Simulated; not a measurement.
`C/C(F)=C\F` + `[SiH3][GeH2][SH]` → `C[S][GeH2][SiH3]` + `F/C=C/F`  (substitution at a C–C bond)

Program: an electronic-structure code. Geometries: PBE0-D4/def2-TZVP. ΔE: electronic, gas phase. CCSD(T)/CBS is the MP2 limit (def2-TZVPP, def2-QZVPP) plus CCSD(T) − MP2 in def2-TZVPP, frozen cores. Double bonds are as drawn, so ΔE can hold a change between cis and trans. DFT in def2-TZVPP. B3LYP here is the variant with VWN-RPA as its local correlation; programs differ in this. For Ge outer-core shells are correlated without core-valence functions, which leaves a few kJ/mol of doubt a bond. Scalar relativity is left out up to krypton. Each species was taken in one conformer, which may not be the lowest.

```tsv
level	ΔE (kcal/mol)	difference from CCSD(T)/CBS
PBE-D4	9.0	-0.2
r2SCAN-D4	10.2	1.0
PBE0-D4	9.7	0.5
B3LYP-D4	9.2	0.0
ωB97X-V	10.0	0.8
ωB97M-V	10.0	0.8
B2PLYP	9.9	0.7
PBE	9.6	0.4
r2SCAN	10.4	1.2
PBE0	10.2	1.0
B3LYP	10.2	1.0
HF/def2-TZVPP	10.9	1.7
MP2/def2-TZVPP	9.6	0.4
SCS-MP2/def2-TZVPP	9.5	0.3
CCSD/def2-TZVPP	10.2	1.0
CCSD(T)/def2-TZVPP	9.8	0.6
HF/def2-QZVPP	11.0	1.8
MP2/def2-QZVPP	9.3	0.1
SCS-MP2/def2-QZVPP	9.2	0.0
HF/CBS(def2)	11.0	1.8
MP2/CBS(def2)	9.0	-0.2
CCSD/CBS(def2)	9.7	0.5
CCSD(T)/CBS	9.2	0
```

Largest T1 diagnostic among the species: 0.012.

The D4 term adds −1.0 kcal/mol with B3LYP and −0.6 kcal/mol with PBE0; it sums over pairs of atoms, weighted by their polarisabilities, and B3LYP, whose exchange is more repulsive, gets the larger term. In def2-TZVPP, CCSD(T) changes the Hartree–Fock value by −1.2 kcal/mol (the triples alone add −0.4 kcal/mol) and MP2 changes it by −1.4 kcal/mol.

CCSD(T)/CBS has its own doubt, a few kJ/mol and more with outer-core shells, so smaller differences from it don't rank the levels.

Wall times of runs on species here (6 to 12 atoms): PBE-D4/def2-TZVPP single point (4 runs), 0.55 to 3.6 s each; B3LYP-D4/def2-TZVPP single point (4 runs), 0.85 to 7 s each; PBE0-D4/def2-TZVP relaxation (4 runs), 4.5 to 42 s each; PBE0-D4/def2-TZVP vibrational analysis (3 runs), 17 s to 2.8 min each. They ran on 2 to 4 threads of various Intel Xeon processors (where recorded). Some hosts were shared, so the times are rough. The program was a development build.
